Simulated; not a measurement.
The B1–H2 bond of BH5O (SMILES B.O) is stretched (multiplicity 1, the rest rigid).
Geometry at rest (charge 0, multiplicity 1):
```xyz
7

B      0.87513     0.07070     0.37828
H      1.25509    -1.06675     0.38231
H      1.39181     0.79227    -0.43629
H      0.66168     0.56389     1.45037
O     -0.73149    -0.11392    -0.23248
H     -0.68943    -0.48883    -1.12210
H     -1.14292     0.75733    -0.30587
```

Frozen-core correlation.

Programs: an electronic-structure code (Gaussian basis) for Hartree–Fock, density functionals and correlated methods. Values without a source in brackets are computed.

FIC-MRCISD+Q on CASSCF(2,2)/cc-pVTZ, total energies (hartree):

```tsv
R (Å)	CASSCF	MRCISD	weight c² of the reference
1.199	-102.482080	-102.852347	0.91026
2.099	-102.396317	-102.756121	0.91070
3.838	-102.329053	-102.682393	0.91260
```

### Question
Add the Davidson correction (E_MRCISD − E_CASSCF)(1 − c²)/c² and give the energies above the first point at the three levels.

### Answer

Corrections (hartree): -0.036505, -0.035281, -0.033838. Above the first point (kcal/mol):
- R = 2.099 Å: CASSCF 53.8, MRCISD 60.4, with the correction 61.2
- R = 3.838 Å: CASSCF 96.0, MRCISD 106.6, with the correction 108.3

The program is a first-principles code.
